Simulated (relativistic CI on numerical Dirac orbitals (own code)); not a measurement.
Radial Dirac CI calculation of Hs³⁺.

Command:

```sh
python run_levels.py task.json out
```

Input:

```
atom Hs  Z=108  charge=3  electrons=105
nucleus A=269  rms_radius_fm=5.9666
hamiltonian dirac-coulomb  breit=on  qed=on  c_scale=10
orbitals kli  potential=per-configuration
slater_scale 1
correlation none
mixing on
grid step=0.0125 r_max=80.9
scf mixing=0.7 start=thomas-fermi max_iterations=150 tolerance=2e-08 node_fill=0.05
configurations
  [Rn] 5f14 6d4 7s
end
```

Output:

```
SCF 1: [Rn] 5f14 6d4 7s
 iter      energy (Ha)   residual   last orbital (Ha)
    1    -37574.786274   1.96e+00     -0.91840
    2    -37583.213896   9.53e-01     -1.35016
    3    -37585.856657   1.07e-01     -1.15666
    4    -37585.873028   5.26e-02     -1.10514
    5    -37585.873156   4.02e-03     -1.06846
    6    -37585.874288   6.72e-04     -1.06771
    7    -37585.874169   1.97e-04     -1.06746
    8    -37585.874199   1.98e-06     -1.06750
    9    -37585.874199   1.66e-06     -1.06750
   10    -37585.874199   7.37e-08     -1.06750
   11    -37585.874199   3.34e-09     -1.06750
orbital energies (Ha): 5f5/2 -3.4453  5f7/2 -3.4434  6s -3.5447  6p1/2 -2.7073  6p3/2 -2.7011  6d3/2 -1.4207  6d5/2 -1.4197  7s -1.0675
configuration averages (Ha): Dirac-Coulomb, Breit, QED
  6d4 7s                      -37585.874199    0.556378   16.747347
levels: no., configuration, term, J, E (cm-1), weight
   1 6d4 7s                 6D   1/2              0.0  1.00
   2 6d4 7s                 6D   3/2             24.3  1.00
   3 6d4 7s                 6D   5/2             64.7  1.00
   4 6d4 7s                 6D   7/2            120.9  1.00
   5 6d4 7s                 6D   9/2            192.6  1.00
   6 6d4 7s                 4D   1/2          15401.6  1.00
   7 6d4 7s                 4D   3/2          15438.8  1.00
   8 6d4 7s                 4D   5/2          15500.3  1.00
   9 6d4 7s                 4D   7/2          15585.6  1.00
  10 6d4 7s                 4H   7/2          19259.9  1.00
  11 6d4 7s                 4H   9/2          19283.4  1.00
  12 6d4 7s                 4H   11/2         19312.6  1.00
  13 6d4 7s                 4H   13/2         19347.5  1.00
  14 6d4 7s                 4P   1/2          21228.1  1.00
lowest total energy -37568.709436 Ha
end: converged
```

Against the reference input this run has: SCF mixing 0.7, speed of light × 10, start potential thomas-fermi. The reference run ends at -42717.294480 Ha with Breit and QED terms. With a changed speed of light or nuclear radius the levels are not those of the real ion, and the QED model is not rescaled.

With so few configurations and no correlation, terms lie too far apart (by 10 to 50 % or more near neutrality), their order can be wrong, and levels of other configurations are missing.
